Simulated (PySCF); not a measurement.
PySCF job for C3H10FNSi, SMILES CC(F)([SiH2]N)C, M06-2X/def2-TZVP. Geometry: B3LYP-D3(BJ)/def2-SVP. The structure was generated by enumeration, and PubChem lists no compound with its InChIKey, so it may never have been made. The values are those of a single conformer.

```python
import numpy as np
from pyscf import gto, scf, dft, lo
from pyscf.data import radii
from pyscf.prop.polarizability import rks as pol

mol = gto.M(
    atom='''
    C    -1.55341701   -0.67938155   -1.23660564
    C    -0.57788923   -0.45728490   -0.09261019
    C    -1.27024179   -0.33946892    1.25599728
    F     0.26194824   -1.60935823   -0.02479750
    Si    0.66717288    0.97036387   -0.41456314
    N     1.86678655    1.13743776    0.82322873
    H    -2.22505188    0.18663708   -1.34899117
    H    -1.01976126   -0.82899014   -2.18786606
    H    -2.17130300   -1.57323084   -1.04667487
    H    -1.94955310    0.52764999    1.27125343
    H    -1.85985600   -1.24749626    1.46570202
    H    -0.53009054   -0.21381495    2.06128892
    H    -0.07838363    2.26223162   -0.48999803
    H     1.33116560    0.66238078   -1.71246693
    H     2.48938689    0.35993069    1.02312944
    H     1.65727459    1.65857998    1.66839515
    ''',
    basis='def2-TZVP',
    charge=0,
    spin=0,
    max_memory=1600,
    verbose=4,
)
mf = dft.RKS(mol, xc='m06-2x').density_fit(auxbasis='def2-universal-jkfit')
mf.grids.level = 4
mf.conv_tol = 1e-10
mf.max_cycle = 100
mf.kernel()
mf.analyze()

# [left out here: the lines that compute and print the populations, bond orders and multipoles]
```

Log of the run:

```
[...]
MO #244 energy= 8.79850281621284   occ= 0
MO #245 energy= 8.84300900647815   occ= 0
MO #246 energy= 9.03881311506021   occ= 0
MO #247 energy= 11.5740590714662   occ= 0
MO #248 energy= 22.3892378338016   occ= 0
MO #249 energy= 22.444166041537    occ= 0
MO #250 energy= 22.5226475351449   occ= 0
MO #251 energy= 31.8672921043285   occ= 0
MO #252 energy= 57.546789295334    occ= 0
 ** Mulliken pop on meta-lowdin orthogonal AOs  **
 ** Mulliken pop  **
pop of  0 C 1s            1.99995
pop of  0 C 2s            1.03043
pop of  0 C 3s            0.00188
pop of  0 C 4s            0.00090
pop of  0 C 5s            0.00002
pop of  0 C 2px           1.08512
pop of  0 C 2py           1.12579
pop of  0 C 2pz           1.07743
pop of  0 C 3px           0.00251
pop of  0 C 3py           0.00241
pop of  0 C 3pz           0.00239
pop of  0 C 4px           0.00039
pop of  0 C 4py           0.00034
pop of  0 C 4pz           0.00040
pop of  0 C 3dxy          0.00146
pop of  0 C 3dyz          0.00028
pop of  0 C 3dz^2         0.00099
pop of  0 C 3dxz          0.00140
pop of  0 C 3dx2-y2       0.00051
pop of  0 C 4dxy          0.00035
pop of  0 C 4dyz          0.00012
pop of  0 C 4dz^2         0.00031
pop of  0 C 4dxz          0.00017
pop of  0 C 4dx2-y2       0.00007
pop of  0 C 4f-3          0.00004
pop of  0 C 4f-2          0.00020
pop of  0 C 4f-1          0.00010
pop of  0 C 4f+0          0.00008
pop of  0 C 4f+1          0.00083
pop of  0 C 4f+2          0.00004
pop of  0 C 4f+3          0.00062
pop of  1 C 1s            1.99995
pop of  1 C 2s            1.02272
pop of  1 C 3s            0.00279
pop of  1 C 4s            0.00187
pop of  1 C 5s            0.00025
pop of  1 C 2px           0.95848
pop of  1 C 2py           0.87905
pop of  1 C 2pz           1.01724
pop of  1 C 3px           0.00249
pop of  1 C 3py           0.00355
pop of  1 C 3pz           0.00257
pop of  1 C 4px           0.00127
pop of  1 C 4py           0.00151
pop of  1 C 4pz           0.00014
pop of  1 C 3dxy          0.00364
pop of  1 C 3dyz          0.00198
pop of  1 C 3dz^2         0.00149
pop of  1 C 3dxz          0.00190
pop of  1 C 3dx2-y2       0.00302
pop of  1 C 4dxy          0.00043
pop of  1 C 4dyz          0.00036
pop of  1 C 4dz^2         0.00029
pop of  1 C 4dxz          0.00023
pop of  1 C 4dx2-y2       0.00033
pop of  1 C 4f-3          0.00026
pop of  1 C 4f-2          0.00032
pop of  1 C 4f-1          0.00005
pop of  1 C 4f+0          0.00018
pop of  1 C 4f+1          0.00062
pop of  1 C 4f+2          0.00006
pop of  1 C 4f+3          0.00039
pop of  2 C 1s            1.99995
pop of  2 C 2s            1.03146
pop of  2 C 3s            0.00184
pop of  2 C 4s            0.00094
pop of  2 C 5s            0.00004
pop of  2 C 2px           1.10540
pop of  2 C 2py           1.12843
pop of  2 C 2pz           1.05345
pop of  2 C 3px           0.00228
pop of  2 C 3py           0.00241
pop of  2 C 3pz           0.00262
pop of  2 C 4px           0.00060
pop of  2 C 4py           0.00042
pop of  2 C 4pz           0.00040
pop of  2 C 3dxy          0.00149
pop of  2 C 3dyz          0.00023
pop of  2 C 3dz^2         0.00111
pop of  2 C 3dxz          0.00127
pop of  2 C 3dx2-y2       0.00051
pop of  2 C 4dxy          0.00034
pop of  2 C 4dyz          0.00015
pop of  2 C 4dz^2         0.00025
pop of  2 C 4dxz          0.00027
pop of  2 C 4dx2-y2       0.00008
pop of  2 C 4f-3          0.00005
pop of  2 C 4f-2          0.00012
pop of  2 C 4f-1          0.00005
pop of  2 C 4f+0          0.00015
pop of  2 C 4f+1          0.00078
pop of  2 C 4f+2          0.00008
pop of  2 C 4f+3          0.00066
pop of  3 F 1s            1.99999
pop of  3 F 2s            1.86466
pop of  3 F 3s            0.00410
pop of  3 F 4s            0.00035
pop of  3 F 5s            0.00002
pop of  3 F 2px           1.82549
pop of  3 F 2py           1.68630
pop of  3 F 2pz           1.96973
pop of  3 F 3px           0.00351
pop of  3 F 3py           0.00181
pop of  3 F 3pz           0.00378
pop of  3 F 4px           0.00029
pop of  3 F 4py           0.00028
pop of  3 F 4pz           0.00027
pop of  3 F 3dxy          0.00198
pop of  3 F 3dyz          0.00067
pop of  3 F 3dz^2         0.00076
pop of  3 F 3dxz          0.00028
pop of  3 F 3dx2-y2       0.00104
pop of  3 F 4dxy          0.00016
pop of  3 F 4dyz          0.00006
pop of  3 F 4dz^2         0.00007
pop of  3 F 4dxz          0.00002
pop of  3 F 4dx2-y2       0.00008
pop of  3 F 4f-3          0.00005
pop of  3 F 4f-2          0.00003
pop of  3 F 4f-1          0.00004
pop of  3 F 4f+0          0.00002
pop of  3 F 4f+1          0.00002
pop of  3 F 4f+2          0.00000
pop of  3 F 4f+3          0.00007
pop of  4 Si 1s           1.99999
pop of  4 Si 2s           1.99968
pop of  4 Si 3s           1.00597
pop of  4 Si 4s           0.00317
pop of  4 Si 5s           0.00025
pop of  4 Si 2px          1.99993
pop of  4 Si 2py          1.99993
pop of  4 Si 2pz          1.99993
pop of  4 Si 3px          0.68105
pop of  4 Si 3py          0.75676
pop of  4 Si 3pz          0.69768
pop of  4 Si 4px          0.00846
pop of  4 Si 4py          0.01056
pop of  4 Si 4pz          0.00690
pop of  4 Si 5px          0.00108
pop of  4 Si 5py          0.00075
pop of  4 Si 5pz          0.00095
pop of  4 Si 6px          0.00007
pop of  4 Si 6py          0.00003
pop of  4 Si 6pz          0.00006
pop of  4 Si 3dxy         0.01261
pop of  4 Si 3dyz         0.00447
pop of  4 Si 3dz^2        0.01562
pop of  4 Si 3dxz         0.00817
pop of  4 Si 3dx2-y2      0.00374
pop of  4 Si 4dxy         0.00236
pop of  4 Si 4dyz         0.00074
pop of  4 Si 4dz^2        0.00175
pop of  4 Si 4dxz         0.00254
pop of  4 Si 4dx2-y2      0.00164
pop of  4 Si 4f-3         0.00044
pop of  4 Si 4f-2         0.00038
pop of  4 Si 4f-1         0.00036
pop of  4 Si 4f+0         0.00037
pop of  4 Si 4f+1         0.00084
pop of  4 Si 4f+2         0.00023
pop of  4 Si 4f+3         0.00068
pop of  5 N 1s            1.99997
pop of  5 N 2s            1.32747
pop of  5 N 3s            0.00155
pop of  5 N 4s            0.00171
pop of  5 N 5s            0.00009
pop of  5 N 2px           1.51602
pop of  5 N 2py           1.45666
pop of  5 N 2pz           1.39571
pop of  5 N 3px           0.01458
pop of  5 N 3py           0.01276
pop of  5 N 3pz           0.00537
pop of  5 N 4px           0.00093
pop of  5 N 4py           0.00077
pop of  5 N 4pz           0.00092
pop of  5 N 3dxy          0.00176
pop of  5 N 3dyz          0.00090
pop of  5 N 3dz^2         0.00073
pop of  5 N 3dxz          0.00199
pop of  5 N 3dx2-y2       0.00096
pop of  5 N 4dxy          0.00012
pop of  5 N 4dyz          0.00021
pop of  5 N 4dz^2         0.00012
pop of  5 N 4dxz          0.00018
pop of  5 N 4dx2-y2       0.00016
pop of  5 N 4f-3          0.00014
pop of  5 N 4f-2          0.00038
pop of  5 N 4f-1          0.00039
pop of  5 N 4f+0          0.00012
pop of  5 N 4f+1          0.00037
pop of  5 N 4f+2          0.00030
pop of  5 N 4f+3          0.00032
pop of  6 H 1s            0.87917
pop of  6 H 2s            0.00328
pop of  6 H 3s            0.00228
pop of  6 H 2px           0.00037
pop of  6 H 2py           0.00041
pop of  6 H 2pz           0.00005
pop of  7 H 1s            0.87687
pop of  7 H 2s            0.00390
pop of  7 H 3s            0.00243
pop of  7 H 2px           0.00015
pop of  7 H 2py           0.00005
pop of  7 H 2pz           0.00056
pop of  8 H 1s            0.87976
pop of  8 H 2s            0.00414
pop of  8 H 3s            0.00244
pop of  8 H 2px           0.00021
pop of  8 H 2py           0.00047
pop of  8 H 2pz           0.00004
pop of  9 H 1s            0.88031
pop of  9 H 2s            0.00326
pop of  9 H 3s            0.00228
pop of  9 H 2px           0.00035
pop of  9 H 2py           0.00044
pop of  9 H 2pz           0.00004
pop of  10 H 1s           0.87932
pop of  10 H 2s           0.00417
pop of  10 H 3s           0.00245
pop of  10 H 2px          0.00018
pop of  10 H 2py          0.00047
pop of  10 H 2pz          0.00007
pop of  11 H 1s           0.88135
pop of  11 H 2s           0.00452
pop of  11 H 3s           0.00242
pop of  11 H 2px          0.00031
pop of  11 H 2py          0.00003
pop of  11 H 2pz          0.00045
pop of  12 H 1s           1.11077
pop of  12 H 2s           0.00265
pop of  12 H 3s           0.00077
pop of  12 H 2px          0.00107
pop of  12 H 2py          0.00325
pop of  12 H 2pz          0.00013
pop of  13 H 1s           1.10409
pop of  13 H 2s           0.00325
pop of  13 H 3s           0.00080
pop of  13 H 2px          0.00109
pop of  13 H 2py          0.00033
pop of  13 H 2pz          0.00317
pop of  14 H 1s           0.74983
pop of  14 H 2s           0.00524
pop of  14 H 3s           0.00368
pop of  14 H 2px          0.00107
pop of  14 H 2py          0.00094
pop of  14 H 2pz          0.00034
pop of  15 H 1s           0.75305
pop of  15 H 2s           0.00487
pop of  15 H 3s           0.00363
pop of  15 H 2px          0.00090
pop of  15 H 2py          0.00093
pop of  15 H 2pz          0.00065
 [note: PySCF takes these on meta-Lowdin orbitals]
 ** Mulliken atomic charges  **
charge of    0C =     -0.33753
charge of    1C =      0.09057
charge of    2C =     -0.33782
charge of    3F =     -0.36592
charge of    4Si =      0.76984
charge of    5N =     -0.74365
charge of    6H =      0.11444
charge of    7H =      0.11605
charge of    8H =      0.11294
charge of    9H =      0.11333
charge of   10H =      0.11334
charge of   11H =      0.11092
charge of   12H =     -0.11864
charge of   13H =     -0.11273
charge of   14H =      0.23890
charge of   15H =      0.23597
Dipole moment(X, Y, Z, Debye): -1.01180,  0.91264,  1.04245
Mulliken charges [-0.4347  0.0748 -0.4477 -0.2564  0.3974 -0.6997  0.1477  0.1576  0.1492
  0.1494  0.1526  0.1438 -0.0269 -0.0223  0.2607  0.2544] spin [0. 0. 0. 0. 0. 0. 0. 0. 0. 0. 0. 0. 0. 0. 0. 0.]
lowdin charges [-0.2927 -0.4935 -0.2948  0.0661  0.2488 -0.2795  0.1336  0.131   0.1291
  0.1332  0.1291  0.1266 -0.0309 -0.0271  0.1625  0.1585] spin [0. 0. 0. 0. 0. 0. 0. 0. 0. 0. 0. 0. 0. 0. 0. 0.]
meta_lowdin charges [-0.3375  0.0906 -0.3378 -0.3659  0.7698 -0.7437  0.1144  0.116   0.1129
  0.1133  0.1133  0.1109 -0.1186 -0.1127  0.2389  0.236 ] spin [0. 0. 0. 0. 0. 0. 0. 0. 0. 0. 0. 0. 0. 0. 0. 0.]
IAO charges [-0.4194  0.0376 -0.4188 -0.3681  0.9386 -0.8677  0.1421  0.1452  0.1416
  0.1409  0.1423  0.1402 -0.1511 -0.143   0.2714  0.2682] spin [0. 0. 0. 0. 0. 0. 0. 0. 0. 0. 0. 0. 0. 0. 0. 0.]
bond order C1-C2: Mayer 0.961, Wiberg (Lowdin) 1.252
bond order C1-C3: Mayer -0.035, Wiberg (Lowdin) 0.150
bond order C2-C3: Mayer 0.962, Wiberg (Lowdin) 1.248
bond order C1-F4: Mayer -0.015, Wiberg (Lowdin) 0.104
bond order C2-F4: Mayer 0.913, Wiberg (Lowdin) 1.468
bond order C3-F4: Mayer -0.015, Wiberg (Lowdin) 0.105
bond order C1-Si5: Mayer -0.007, Wiberg (Lowdin) 0.142
bond order C2-Si5: Mayer 0.922, Wiberg (Lowdin) 0.955
bond order C3-Si5: Mayer -0.002, Wiberg (Lowdin) 0.144
bond order F4-Si5: Mayer 0.025, Wiberg (Lowdin) 0.127
bond order Si5-N6: Mayer 1.112, Wiberg (Lowdin) 1.524
bond order C1-H7: Mayer 0.953, Wiberg (Lowdin) 0.890
bond order C1-H8: Mayer 0.965, Wiberg (Lowdin) 0.894
bond order C1-H9: Mayer 0.961, Wiberg (Lowdin) 0.890
bond order C3-H10: Mayer 0.954, Wiberg (Lowdin) 0.890
bond order C3-H11: Mayer 0.963, Wiberg (Lowdin) 0.891
bond order C3-H12: Mayer 0.966, Wiberg (Lowdin) 0.893
bond order Si5-H13: Mayer 0.958, Wiberg (Lowdin) 0.917
bond order Si5-H14: Mayer 0.970, Wiberg (Lowdin) 0.916
bond order N6-H15: Mayer 0.906, Wiberg (Lowdin) 0.954
bond order N6-H16: Mayer 0.910, Wiberg (Lowdin) 0.958
dipole / D [-1.0118  0.9126  1.0425] traceless quadrupole (Buckingham) / D A [[ 1.9707 -1.1682  3.7767]
 [-1.1682 -6.0725  2.498 ]
 [ 3.7767  2.498   4.1018]]
ESP charges [-0.7181  0.4309 -0.5491 -0.2846  0.5761 -1.0146  0.1741  0.1767  0.2114
  0.1489  0.1673  0.1205 -0.1155 -0.1042  0.3924  0.3876]
Isotropic polarizability 70.391360557
Polarizability anisotropy 4.71370172062
```

The calculation finished and met its thresholds. The polarizability is in bohr³. The anisotropy that PySCF prints uses only the diagonal elements of the tensor, so it depends on the axes; the off-diagonal elements here (xy 5.66, xz 1.36, yz 0.55 bohr³) make the true, rotationally invariant anisotropy much larger.

Cost: around 9 core-minutes (rough).
